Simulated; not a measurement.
Question: Coulomb parameter of the 5f shell of the neptunium ion Np+ in the model configuration [Rn] 5f3.5 6d1 7s1.5, as a second difference U = [E(n + 0.5) + E(n - 0.5) - 2 E(n)] / (0.5)^2 with all orbitals relaxed. "Bare": the charge of the atom changes with n. "Screened": the 7s shell takes up the change at fixed total charge, which measures U(5f,5f) + U(7s,7s) - 2 U(5f,7s). Method: scalar-relativistic Kohn-Sham, PBE, spin-unpolarised, spherical densities, finite nucleus; Fermi nuclear charge, rms radius 5.7436 fm; computed with a radial shooting solver on a logarithmic mesh with Libxc functionals. Estimate both.

Answer: U(bare) = 11.681 eV, U(screened by 7s) = 3.626 eV, against the Slater integral F0(5f,5f) = 18.405 eV with frozen orbitals.

Cost: 5 timed runs behind this took 0.14 to 0.15 s of wall time each (median 0.15 s), on one thread (processor not recorded).
